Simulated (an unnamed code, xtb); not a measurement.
One start relaxed at several levels (xtb for GFN2-xTB, else the unnamed code in def2-TZVP; the unnamed code runs unrestricted): GeFCl2, start shape: pyramidal, angles summing to 284°.

```xyz
4

Ge     0.2430     0.5940     0.4904
F     -0.1169     1.0717    -1.1288
Cl    -1.5729    -0.5590     0.7357
Cl     1.4468    -1.1069    -0.0972
```
Charge 0, spin multiplicity 2.

Bonds are judged by distance (1.2 times the sum of covalent radii, 1.32 for bridging hydrogen, 1.5 where pieces are held stiffly; atoms across a flat four-ring of two O, N, S or halogen bridges, and doubly bridged s-block atoms, are not joined).

The multiplicity alone is fixed; the levels may sit in different spatial states.

| level | first stationary point | lowering from it (kcal/mol) | final structure | point group | Cl–Ge bonds (Å) | F–Ge bonds (Å) | lowest mode (cm⁻¹) | rough cost (core-s, shared machine) |
|---|---|---|---|---|---|---|---|---|
| GFN2-xTB | minimum | 0.0 | same bonds, pyramidal, angles summing to 312° | Cs | 2.185 | 1.843 | 94 | - |
| PBE0-D3(BJ) | minimum | 0.0 | same bonds, pyramidal, angles summing to 323° | Cs | 2.143 | 1.730 | 129 | 200 |

GFN2-xTB: This xTB method has no spin polarisation; the multiplicity only sets the occupations.
PBE0-D3(BJ): At the end point <S²> = 0.75.
